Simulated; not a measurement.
Reactions of `COCOC(C)=O`.

Computed with an electronic-structure code on PBE0-D4/def2-TZVP structures; ΔE is electronic, products minus reactants. CBS: MP2 limit from def2 TZ/QZ plus the TZ coupled-cluster correction, frozen cores. This one scheme is used for every species. Functionals use def2-TZVPP. Open shells (•) are unrestricted, without spin–orbit coupling. One conformer a species, not always the lowest.

```
                                           reaction  PBE0-D4 (eV)  CCSD/CBS(def2) (eV)
`COCOC(C)=O` + `O[SiH3]` → `CC(=O)O[SiH3]` + `COCO`          0.00                 0.01
             `COCOC(C)=O` + H₂ → `COC(C)=O` + CH₃OH         -0.67                -0.74
            `COCOC(C)=O` + NH₃ → `COCN` + `CC(=O)O`         -0.10                -0.06
                    `COCOC(C)=O` → `CCOC` + `O=C=O`         -0.34                -0.41
          `COCOC(C)=O` + `BO` → `BOC(C)=O` + `COCO`          0.35                 0.31
          `COCOC(C)=O` + `BN` → `BNCOC` + `CC(=O)O`         -0.08                -0.07
                `COCOC(C)=O` + H₂ → `COCOC=O` + CH₄         -0.38                -0.41
           `COCOC(C)=O` → `[CH2]OC(C)=O`• + `C[O]`•          3.88                 4.04
       `COCOC(C)=O` → `COCOC=O` + `[CH2]` (triplet)          4.83                 4.72
       `COCOC(C)=O` + `C=C` → `C=CCOC(C)=O` + CH₃OH         -0.22                -0.23
```

(1) Give the CCSD(T)/CBS values in the same order. (An estimate is asked.)

Largest T1 diagnostic: 0.019, for `C[O]`•.

Results:

(1) The calculation gave: 0.02, -0.68, -0.04, -0.41, 0.33, -0.05, -0.37, 4.18, 4.84, -0.23 eV.

Wall times of runs on species here (2 to 15 atoms): PBE0-D4/def2-TZVPP single point (23 runs), 0.05 to 4.8 s each on 2 to 4 threads, plus one NVIDIA H100 GPU for 2 of the runs; PBE0-D4/def2-TZVP vibrational analysis (18 runs), 0.15 s to 5.2 min each on 2 to 4 threads. They ran on various AMD EPYC and Arm Neoverse processors (where recorded). Some hosts and some GPUs were shared, and the program was a development build.
